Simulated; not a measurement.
Starting geometry of a relaxation: AlBF4, start arrangement: two monomers face to face.

```xyz
6

Al     0.0000     0.0000    -1.5250
B      0.0000     0.0000     1.5250
F      1.7800     0.0000    -1.5250
F     -1.7800     0.0000    -1.5250
F      0.0000     1.4100     1.5250
F      0.0000    -1.4100     1.5250
```
Charge 0, spin multiplicity 1.

Does this structure survive relaxation with PBE0-D3(BJ)/def2-TZVP, restricted as run, and what comes out?

After 9 energy evaluations the energy has fallen by 144.5 kcal/mol and the atoms rearrange to a network that is three-dimensional, 5 bonds (1 Al with 3 neighbours, 1 B with 3 neighbours, 4 F with 1 neighbour), SMILES F[B](F)[Al]([F])[F]. Against the start: Newly counted as bonds: Al1–B2 (3.05 → 2.14 Å). The end point (C2v): very flat minimum (lowest mode 2 cm⁻¹; its symmetry is not resolved).

Final geometry:
Distances (Å): Al1–B2 2.135, Al1–F3 1.640, Al1–F4 1.640, B2–F5 1.319, B2–F6 1.319; angles (°): B2–Al1–F3 120.9, B2–Al1–F4 120.9, F3–Al1–F4 118.1, Al1–B2–F5 121.9, Al1–B2–F6 121.9, F5–B2–F6 116.3.

Bonds are judged by distance (1.2 times the sum of covalent radii, 1.32 for bridging hydrogen, 1.5 where pieces are held stiffly; atoms across a flat four-ring of two O, N, S or halogen bridges, and doubly bridged s-block atoms, are not joined).
